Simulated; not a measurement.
input.yaml

```yaml
crystal:
  periodic: [false, false, false]
  atoms:
    - { symbol: Ge, position_ang: [0.0, 0.0, 0.0] }
    - { symbol: F, position_ang: [0.0, 0.0, 2.03] }
    - { symbol: H, position_ang: [1.4616, 0.0, -0.5162] }
    - { symbol: H, position_ang: [-0.73, 1.2648, -0.5162] }
    - { symbol: H, position_ang: [-0.73, -1.2648, -0.5162] }
    - { symbol: "N", position_ang: [-2.0973, 0.0, 0.6969] }
    - { symbol: H, position_ang: [-2.8173, -0.6071, 0.2106] }
    - { symbol: H, position_ang: [-2.3831, 0.6071, 1.5174] }
    - { symbol: H, position_ang: [-1.2303, 0.0, 1.7808] }
basis:
  gaussian: { orbitals: def2-SVP }
hamiltonian:
  xc: hf
relax:
  f_tol: 0.15
  max_steps: 25
  restrain:
    - { distance: [0, 5], at: 1.91, k: 30.0 }
    - { distance: [8, 1], at: 0.92, k: 30.0 }
    - { distance: [0, 1], at: 2.88, k: 30.0 }
    - { distance: [8, 5], at: 2.26, k: 30.0 }
```

Run as:

```bash
$ dft run input.yaml --threads 1 --pin off --max-ram 2048MiB --backend cpu --events-out ev --progress --plain --runs-dir out
```

Hardware: 1 thread of Arm Neoverse V1, with other jobs on the host.

Q: Roughly how long does this run take, and how much memory?

A: 46 s, with a peak of 0.17 GiB, for 24 ionic steps.
